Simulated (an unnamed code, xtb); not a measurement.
CH8BNO: which of two conformers lies lower

We compare I, `C[NH2+][BH2-]O`, a singlet, with II, `C[NH2+][BH2-]O`, a singlet. Both are isolated molecules in the gas phase, relaxed with B3LYP-D3(BJ)/def2-SVP.

I (Å):

```xyz
12

C    -1.3427   -0.4195   -1.3670
B     0.5366    1.0462   -0.1673
N     0.1062   -0.1968   -1.2349
O    -0.0516    2.2344   -0.7103
H    -1.8024    0.5460   -1.6147
H    -1.7353   -0.7541   -0.3972
H    -1.5863   -1.1617   -2.1425
H     0.5933   -1.0465   -0.9414
H     0.5077    0.0742   -2.1363
H     0.0952    0.6543    0.9157
H     1.7629    1.0100   -0.2562
H    -0.7748    2.5497   -0.1618
```

II (Å):

```xyz
12

C     0.9908   -2.1760   -0.3415
B     1.1509    0.4928   -0.4738
N     0.6592   -0.9146    0.3379
O     0.6885    1.5755    0.3376
H     2.0819   -2.2420   -0.4455
H     0.5544   -2.1530   -1.3488
H     0.6174   -3.0559    0.2041
H    -0.3518   -0.8141    0.4613
H     1.0579   -0.8847    1.2799
H     0.5454    0.3754   -1.5381
H     2.3724    0.3458   -0.5650
H     1.4144    1.9988    0.8045
```

Q: Estimate E(II) − E(I) at the level CCSD(T)/def2-SVP + ΔMP2/def2-TZVPP.

A: Too close to call at this level: CCSD(T)/def2-SVP + ΔMP2/def2-TZVPP gives E(II) − E(I) = +0.33 kJ/mol.

How the difference moves with the method:

```json
{"level": "B3LYP-D3(BJ)/def2-SVP", "geometry": "B3LYP-D3(BJ)/def2-SVP", "E(II) − E(I) (kJ/mol)": "+2.77", "departure from the last row (kJ/mol)": "+2.45", "job, with rough time for the two": "optimisation, 44 s"}
{"level": "HF/def2-SVP", "geometry": "B3LYP-D3(BJ)/def2-SVP", "E(II) − E(I) (kJ/mol)": "+0.59", "departure from the last row (kJ/mol)": "+0.26", "job, with rough time for the two": "part of the CCSD(T) run"}
{"level": "MP2/def2-SVP", "geometry": "B3LYP-D3(BJ)/def2-SVP", "E(II) − E(I) (kJ/mol)": "+2.58", "departure from the last row (kJ/mol)": "+2.26", "job, with rough time for the two": "part of the CCSD(T) run"}
{"level": "CCSD(T)/def2-SVP", "geometry": "B3LYP-D3(BJ)/def2-SVP", "E(II) − E(I) (kJ/mol)": "+2.44", "departure from the last row (kJ/mol)": "+2.11", "job, with rough time for the two": "single point"}
{"level": "CCSD(T)/def2-SVP + ΔMP2/def2-TZVPP", "geometry": "B3LYP-D3(BJ)/def2-SVP", "E(II) − E(I) (kJ/mol)": "+0.33", "departure from the last row (kJ/mol)": "", "job, with rough time for the two": "single point, 20 s"}
```

The largest departure from CCSD(T)/def2-SVP + ΔMP2/def2-TZVPP is that of B3LYP-D3(BJ)/def2-SVP, 2.45 kJ/mol. Levels run at GFN2-xTB geometries aren't shown. The last row adds to CCSD(T) the change of the MP2 difference between the two basis sets, here −2.11 kJ/mol.

With harmonic frequencies from B3LYP-D3(BJ)/def2-SVP (ideal gas, rigid rotor, one conformer each, 298.15 K, 1 atm): on the last row, ΔE + ΔZPE = −0.44, ΔH = +0.02, ΔG = −1.38 kJ/mol.

The correlated steps freeze 4 core orbitals. Run with the unnamed code; the last row on 2 threads of Arm Neoverse V1 on a shared host.
